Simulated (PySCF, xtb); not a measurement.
C4H7ClSi, SMILES C[Si](C#C)(C)Cl.

Harmonic wavenumbers (cm⁻¹) from xtb with GFN2-xTB at its own minimum, in rising order: 91, 97, 105, 108, 158, 164, 186, 285, 292, 436, 627, 680, 682, 722, 757, 803, 832, 851, 861, 1376, 1378, 1476, 1479, 1479, 1484, 2206, 3034, 3037, 3041, 3043, 3049, 3050, 3355.

Task: What does PBE-D3(BJ)/def2-SVP in PySCF give at its own minimum? (The exact figures need the calculation; the answer reports its results.)

Result: 107, 117, 154, 164, 186, 189, 213, 330, 347, 480, 593, 678, 681, 694, 703, 734, 778, 813, 837, 1214, 1219, 1370, 1373, 1378, 1386, 2084, 2978, 2979, 3079, 3081, 3091, 3091, 3390. Paired by order, the mean absolute difference is 56 cm⁻¹ and the zero-point energies are 58.9 and 57.9 kcal/mol.
